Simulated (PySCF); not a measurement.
Intended: ClO, doublet, geometry from GFN2-xTB, PySCF with HF/pcseg-1.

PySCF was given this input:
```python
from pyscf import gto, scf

mol = gto.Mole()
mol.atom = '''
    Cl   -0.00000000   -0.00000000   -0.49281646
    O     0.00000000    0.00000000    1.04723499
'''
mol.basis = 'pcseg-1'
mol.spin = 1
mol.verbose = 4
mol.charge = 1
mol.build()

mf = scf.UHF(mol)
mf.kernel()
```

What the program printed (banner, timings and long lists left out):

```
Traceback (most recent call last):
  File "input.py", line 12, in <module>
  File "site-packages/pyscf/gto/mole.py", line 2604, in build
  File "site-packages/pyscf/gto/mole.py", line 2392, in nelec
RuntimeError: Electron number 24 and spin 1 are not consistent
Note mol.spin = 2S = Nalpha - Nbeta, not 2S+1
```

### Question
Why isn't this the intended calculation, and what should change?

### Answer
The charge was typed as 1. The program stops before any SCF cycle: `RuntimeError: Electron number 24 and spin 1 are not consistent`. Mend: charge=0.
```diff
 mol.spin = 1
-mol.charge = 1
 mol.build()
```
The mended run converges to -534.18838 Eh.
